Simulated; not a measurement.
C2H7NSn, SMILES `C=[N][SnH2][CH3]`, relaxed with RKS PBE-D4/def2-SVP from a rough embedded geometry. The force threshold is 0.03 eV/Å; the program also tests the step.

Total charge 0; spin multiplicity 1. Sn takes the def2 core potential.

Start:

```xyz
11

C     0.608    1.563   -1.413
N     0.931    0.355   -1.425
Sn   -0.201   -0.986   -0.384
C    -0.290   -0.482    1.645
H    -0.202    1.984   -0.823
H     1.282    2.322   -1.957
H    -1.890   -0.932   -1.029
H     0.390   -2.586   -0.641
H     0.831   -0.533    2.019
H    -0.625    0.521    1.788
H    -0.834   -1.227    2.219
```

| step | energy (eV) | largest force (eV/Å) | largest move (Å) |
| --- | --- | --- | --- |
| 1 | -9500.1281 | 3.296 | 0.000 |
| 2 (rejected) | -9500.0874 | 2.543 | 0.195 |
| 3 | -9500.4227 | 1.156 | 0.098 |
| 4 | -9500.4653 | 0.253 | 0.100 |
| 5 | -9500.4700 | 0.102 | 0.062 |
| 6 | -9500.4752 | 0.134 | 0.145 |
| 7 | -9500.4779 | 0.176 | 0.040 |
| 8 | -9500.4877 | 0.188 | 0.200 |
| 9 (rejected) | -9500.4855 | 0.742 | 0.195 |
| 10 | -9500.4946 | 0.140 | 0.098 |
| 11 | -9500.5006 | 0.141 | 0.097 |
| 12 (rejected) | -9500.4819 | 0.696 | 0.147 |
| 13 | -9500.5060 | 0.113 | 0.074 |
| 14 | -9500.5109 | 0.117 | 0.073 |
| 15 | -9500.5129 | 0.537 | 0.110 |
| 16 | -9500.5236 | 0.183 | 0.169 |
| 17 | -9500.5238 | 0.160 | 0.020 |
| 18 | -9500.5238 | 0.161 | 0.003 |
| 19 (rejected) | -9500.5237 | 0.158 | 0.062 |
| 20 | -9500.5246 | 0.195 | 0.030 |
| 21 | -9500.5282 | 0.014 | 0.078 |
| 22 | -9500.5288 | 0.090 | 0.052 |
| 23 | -9500.5291 | 0.043 | 0.019 |
| 24 | -9500.5293 | 0.017 | 0.017 |

End:

```xyz
11

C     0.635    1.589   -1.701
N     1.073    0.667   -0.938
Sn   -0.273   -0.804   -0.251
C    -0.218   -0.704    1.910
H    -0.419    1.711   -2.071
H     1.336    2.382   -2.064
H    -1.858   -0.468   -0.900
H     0.333   -2.320   -0.825
H     0.829   -0.820    2.247
H    -0.601    0.278    2.248
H    -0.836   -1.511    2.347
```

Run time 22 s (4 threads of an Arm Neoverse V2 on a shared host); peak host memory 0.15 GiB.
